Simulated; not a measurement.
Geometry (Å), basis def2-QZVPPD:
```xyz
2

Rb     0.00000     0.00000    -0.46082
F      0.00000     0.00000     1.89449
```

Output of a run of the program:

```
WARN dft: RAYON_NUM_THREADS=1 ignored (pool sized by the plan → 1); use --threads N
Functional definition: HF
integrals: 0.37 GiB planned
784 factors; integrals over basis functions are off by at most 9.0e-4 eV
mean field: 0.30 GiB planned
mean field evaluation 1: about -3350.3882 eV, gradient 3.5e1 eV
mean field evaluation 2: about -3350.3940 eV, gradient 3.5e1 eV
mean field evaluation 4: about -3355.7917 eV, gradient 6.3e0 eV
mean field evaluation 8: about -3356.1158 eV, gradient 1.2e-1 eV
mean field evaluation 16: about -3355.1525 eV, gradient 1.3e0 eV
mean field evaluation 32: about -3355.5197 eV, gradient 4.6e-2 eV
mean field evaluation 64: about -3356.1375 eV, gradient 1.8e-1 eV
mean field evaluation 96: about -3355.0924 eV, gradient 5.3e0 eV
mean field evaluation 128: about -3355.5195 eV, gradient 1.1e-3 eV
mean field evaluation 160: about -3354.9130 eV, gradient 6.6e-1 eV
mean field evaluation 192: about -3350.3539 eV, gradient 1.8e0 eV
mean field evaluation 224: about -3350.2778 eV, gradient 1.8e0 eV
mean field evaluation 256: about -3350.3837 eV, gradient 1.8e1 eV
mean field evaluation 288: about -3350.6059 eV, gradient 3.5e0 eV
mean field evaluation 320: about -3350.8680 eV, gradient 1.4e-3 eV
mean field evaluation 352: about -3350.5695 eV, gradient 4.2e-1 eV
mean field evaluation 384: about -3355.2030 eV, gradient 6.2e0 eV
mean field evaluation 416: about -3355.0447 eV, gradient 6.2e0 eV
mean field evaluation 448: about -3354.7847 eV, gradient 6.3e0 eV
mean field evaluation 480: about -3356.1172 eV, gradient 4.6e-4 eV
mean field evaluation 512: about -3355.2551 eV, gradient 2.7e-1 eV
mean field evaluation 544: about -3355.1414 eV, gradient 3.6e-3 eV
mean field evaluation 576: about -3352.0241 eV, gradient 1.8e-1 eV
mean field evaluation 608: about -3352.0162 eV, gradient 1.0e-2 eV
mean field evaluation 640: about -3352.0597 eV, gradient 7.0e-3 eV
mean field evaluation 672: about -3352.0552 eV, gradient 3.1e0 eV
mean field evaluation 704: about -3351.5908 eV, gradient 2.1e-2 eV
mean field -3356.11715271 eV, -123.3350305041 hartree, gradient 3.2e-6 eV, S^2 0.750055; 15 other end points of the search recorded, 0 dependent functions left out
determinant -3356.11715271 eV, -123.3350305041 hartree, with singles and doubles -3364.30836966 eV, -123.6360521750 hartree
determinant -3355.51950535 eV, -123.3130673687 hartree, with singles and doubles -3363.70741944 eV, -123.6139676615 hartree
determinant -3355.28709130 eV, -123.3045263101 hartree, with singles and doubles -3363.48546627 eV, -123.6058110329 hartree
determinant -3355.14138556 eV, -123.2991717229 hartree, with singles and doubles -3363.33117140 eV, -123.6001408013 hartree
determinant -3354.87873091 eV, -123.2895193426 hartree, with singles and doubles -3363.07605574 eV, -123.5907654737 hartree
5 core orbitals not correlated, not the lowest: weight in the atoms' cores, before any rotation towards them, 0.965 or more for the frozen orbitals, at most 0.020 for the correlated occupied ones
reference -3356.11715271 eV, -123.3350305041 hartree; 5, 4 occupied and 119, 120 virtual orbitals, 784 factors
second order -8.30960821 eV of doubles, -0.00000000 eV of singles
coupled cluster: 0.87 GiB planned
cycle   1  -8.11973551 eV  change   -7.3e-1 eV  update   2.9e-2
cycle   2  -8.14860791 eV  change   -2.9e-2 eV  update   1.0e-2
cycle   3  -8.14941455 eV  change   -8.1e-4 eV  update   6.6e-3
cycle   4  -8.14820161 eV  change    1.2e-3 eV  update   2.5e-3
cycle   5  -8.14861081 eV  change   -4.1e-4 eV  update   1.2e-3
cycle   6  -8.14886909 eV  change   -2.6e-4 eV  update   6.1e-4
cycle   7  -8.14876594 eV  change    1.0e-4 eV  update   3.3e-4
cycle   8  -8.14874327 eV  change    2.3e-5 eV  update   1.6e-4
cycle   9  -8.14877190 eV  change   -2.9e-5 eV  update   6.9e-5
cycle  10  -8.14876887 eV  change    3.0e-6 eV  update   3.0e-5
cycle  11  -8.14875647 eV  change    1.2e-5 eV  update   1.4e-5
cycle  12  -8.14875788 eV  change   -1.4e-6 eV  update   5.8e-6
perturbative correction -0.26568181 eV, -0.0097636263 hartree
Total energy: -3364.53159240 eV, -123.6442554592 hartree
```

Write an input that produces this run.

Several could match; the one computed here: 
```yaml
crystal:
  periodic: [false, false, false]
  atoms:
    - {symbol: Rb, position_ang: [-0.00000000, -0.00000000, -0.46082120]}
    - {symbol: F, position_ang: [0.00000000, 0.00000000, 1.89448715]}
basis:
  gaussian:
    orbitals: def2-QZVPPD.json
total_charge: -1
magnetization: {spin_polarized: true, initial_magnetization: 1}
correlation: {method: ccsd_t, electrons: outside_noble_gas}
``` A basis named .json is the Basis Set Exchange file of that set.

Keys are those of the program.
